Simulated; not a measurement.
Reactions of C₂H₄BClO (`O=CCBCl`).

Gas-phase electronic energies from the program, PBE0-D4/def2-TZVP geometries. CCSD(T)/CBS is the MP2 limit (def2-TZVPP, def2-QZVPP) plus CCSD(T) − MP2 in def2-TZVPP, frozen cores. This one scheme is used for every species. def2 core potentials past Kr. For Br, Te outer-core shells are correlated without core-valence functions, which leaves a few kJ/mol of doubt a bond. Scalar relativity is left out up to krypton. One conformer a species, not always the lowest.

**Question.** Order these by ΔE at CCSD(T)/CBS, lowest first. (Estimate.)
A. `O=CCBCl` + H₂Te → `ClB[TeH]` + acetaldehyde
B. `O=CCBCl` + NH₃ → `NBCl` + acetaldehyde
C. `O=CCBCl` + `OCS` → `SCOBCl` + acetaldehyde
D. `O=CCBCl` + HBr → `ClBBr` + acetaldehyde
E. `O=CCBCl` + HBr → `O=CCBr` + `BCl`
F. `O=CCBCl` + H–F → `FCBCl` + `C=O`

**Answer.** C (-1.45 eV), B (-1.32 eV), D (-0.76 eV), A (-0.59 eV), E (+0.74 eV), F (+1.05 eV).

Largest T1 diagnostic: 0.015, for `C=O`.

Wall times of runs on species here: PBE0-D4/def2-TZVP vibrational analysis (14 runs), 1.2 s to 2.4 min each. They ran on 2 to 4 threads of various AMD EPYC, Arm Neoverse and Intel Xeon processors (where recorded). Some shared hosts; development build.
